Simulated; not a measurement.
Program: an electronic-structure code. Geometries: PBE0-D4/def2-TZVP. ΔE: electronic, gas phase. CCSD(T)/CBS is the MP2 limit (def2-TZVPP, def2-QZVPP) plus CCSD(T) − MP2 in def2-TZVPP, frozen cores. Functionals use def2-TZVPP. def2 core potentials past Kr. For I outer-core shells are correlated without core-valence functions, which leaves a few kJ/mol of doubt a bond. Each species was taken in one conformer, which may not be the lowest.

Reaction (substitution at a C–O bond): `COC(Cl)I` + `[CH3][Al]([NH2])[Cl]` → `C[NH][Al]([CH3])[Cl]` + `OC(Cl)I`

`COC(Cl)I`:

Cartesian coordinates in Å:
```
C -0.434 -1.084 -0.518
O 0.556 -0.457 0.285
C 0.343 0.863 0.486
Cl 0.657 1.849 -0.984
I 1.596 1.499 2.102
H -0.405 -0.696 -1.539
H -0.199 -2.146 -0.517
H -1.432 -0.928 -0.094
H -0.681 1.101 0.779
```

`[CH3][Al]([NH2])[Cl]`:

```xyz
9

C    -1.481   -0.298    0.009
Al    0.276    0.449   -0.315
N     1.754   -0.174    0.409
Cl    0.515    2.106   -1.595
H    -2.148    0.450    0.446
H    -1.445   -1.156    0.685
H    -1.943   -0.624   -0.928
H     2.672    0.206    0.249
H     1.800   -0.958    1.039
```

`C[NH][Al]([CH3])[Cl]`:

Cartesian coordinates in Å:
```
C -1.084 -1.018 -1.190
N 0.302 -0.977 -0.777
Al 1.079 0.099 0.381
C 0.162 1.497 1.361
Cl 3.144 -0.226 0.656
H -1.559 -1.979 -0.962
H -1.655 -0.247 -0.667
H -1.205 -0.833 -2.264
H 0.859 -1.678 -1.242
H 0.260 1.341 2.439
H -0.904 1.544 1.123
H 0.600 2.474 1.141
```

`OC(Cl)I`:

```xyz
6

O    -0.011   -0.313    1.148
C     0.256   -0.133   -0.162
Cl    0.907    1.485   -0.522
I    -1.481   -0.508   -1.430
H    -0.666    0.332    1.442
H     0.995   -0.862   -0.475
```

```json
{"level": "LDA (SPW92)", "ΔE (kJ/mol)": "-10.6", "difference from CCSD(T)/CBS": "-7.4"}
{"level": "PBE-D4", "ΔE (kJ/mol)": "-11.0", "difference from CCSD(T)/CBS": "-7.8"}
{"level": "BLYP-D4", "ΔE (kJ/mol)": "-6.4", "difference from CCSD(T)/CBS": "-3.2"}
{"level": "r2SCAN-D4", "ΔE (kJ/mol)": "-7.2", "difference from CCSD(T)/CBS": "-4.0"}
{"level": "BHLYP-D4", "ΔE (kJ/mol)": "-3.4", "difference from CCSD(T)/CBS": "-0.2"}
{"level": "CAM-B3LYP-D4", "ΔE (kJ/mol)": "-2.9", "difference from CCSD(T)/CBS": "0.3"}
{"level": "ωB97M-V", "ΔE (kJ/mol)": "-3.9", "difference from CCSD(T)/CBS": "-0.7"}
{"level": "r2SCAN", "ΔE (kJ/mol)": "-7.4", "difference from CCSD(T)/CBS": "-4.2"}
{"level": "BHLYP", "ΔE (kJ/mol)": "-4.0", "difference from CCSD(T)/CBS": "-0.8"}
{"level": "LC-ωPBE", "ΔE (kJ/mol)": "-6.3", "difference from CCSD(T)/CBS": "-3.1"}
{"level": "RPA@PBE/def2-TZVPP", "ΔE (kJ/mol)": "-2.1", "difference from CCSD(T)/CBS": "1.1"}
{"level": "HF/def2-SVP", "ΔE (kJ/mol)": "-7.4", "difference from CCSD(T)/CBS": "-4.2"}
{"level": "CCSD(T)/def2-SVP", "ΔE (kJ/mol)": "-10.7", "difference from CCSD(T)/CBS": "-7.5"}
{"level": "SCS-MP2/def2-TZVPP", "ΔE (kJ/mol)": "-2.5", "difference from CCSD(T)/CBS": "0.7"}
{"level": "CCSD/def2-TZVPP", "ΔE (kJ/mol)": "-2.8", "difference from CCSD(T)/CBS": "0.4"}
{"level": "CCSD/CBS(def2)", "ΔE (kJ/mol)": "-3.1", "difference from CCSD(T)/CBS": "0.1"}
{"level": "CCSD(T)/CBS", "ΔE (kJ/mol)": "-3.2", "difference from CCSD(T)/CBS": "0"}
```

Largest T1 diagnostic among the species: 0.010.

At CCSD(T), def2-SVP lies −7.5 kJ/mol from the extrapolated value and def2-TZVPP +0.3 kJ/mol. Leaving LDA and LC-ωPBE aside and taking each functional with its dispersion term where it has one, the values, not all of them listed here, spread over 8.4 kJ/mol, from revPBE-D4 to CAM-B3LYP-D4.

CCSD(T)/CBS has its own doubt, a few kJ/mol and more with outer-core shells, so smaller differences from it don't rank the levels.

Wall-clock times of runs on species here (6 to 12 atoms): BLYP-D4/def2-TZVPP single point (4 runs), 2.1 to 2.6 s each; PBE-D4/def2-TZVPP single point (4 runs), 2.6 to 3.3 s each; CAM-B3LYP-D4/def2-TZVPP single point (4 runs), 4.2 to 4.7 s each; r2SCAN-D4/def2-TZVPP single point (4 runs), 5.5 to 7 s each; MP2/def2-QZVPP single point (4 runs), 17 to 29 s each; CCSD(T)/def2-TZVPP single point (4 runs), 79 s to 4.7 min each. They ran on 2 to 4 threads of Arm Neoverse V1 (where recorded). Some hosts were shared, and the program was a development build.
